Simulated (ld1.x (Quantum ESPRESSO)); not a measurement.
gallium: TM pseudisation with PBE, scalar-relativistic reference atom.

Ga, norm-conserving Troullier–Martins (Kleinman–Bylander form), made with ld1.x (Quantum ESPRESSO) 7.5 (PBE, scalar-relativistic). Core [Ar], reference 3d10 4s2 4p1. Waves: 4p (bound): rc 2.05 bohr; 3d (bound): rc 0.75 bohr; 4s (bound): rc 1.55 bohr. Local part: the s channel. Core correction: Bessel-smoothed model core inside 0.35 bohr.

Problem. Does this generation succeed?

Solution. No. ld1.x (Quantum ESPRESSO) 7.5 stopped with "run_pseudo: Errors in PS-KS equation": the pseudo-atom solver did not find the valence states with the expected number of nodes, which is the usual sign of a ghost state.

Cost: the run behind this lasted 0.39 s of wall time on one thread (processor not recorded).
